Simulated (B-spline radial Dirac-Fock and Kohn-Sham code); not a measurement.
**Db⁵⁺: non-radiative channels of the M5 vacancy**

System: dubnium as Db⁵⁺ in the configuration [Rn] 5f14 (predicted ground configuration).

Calculated with a radial atomic solver, using one-electron (LDA, Dirac) transition rates at Dirac-Fock energies. Kinetic energies are configuration averages from the vacuum level; the two-hole energies are estimated from single-hole states.

```
transition  kinetic energy (eV)  width (meV)  share (%)
   M5-N1N5               1486.3          145        2.9
   M5-N2N5               1705.5          143        2.9
   M5-N3N5               2213.6          194        3.9
   M5-N4N5               2552.0          284        5.7
   M5-N5N5               2639.6          307        6.2
   M5-N4N7               3027.4          177        3.6
   M5-N5N6               3090.4          280        5.7
   M5-N5N7               3117.4          454        9.2
   M5-N6N7               3564.7          833       16.9
   M5-N7N7               3590.3          564       11.4
```

The listed channels hold 68 % of the non-radiative rate. Summed by principal shells, of 4.94 eV in all: MNN 75.2 %, MNO 22.3 %, MOO 1.7 %, MNP 0.7 %.
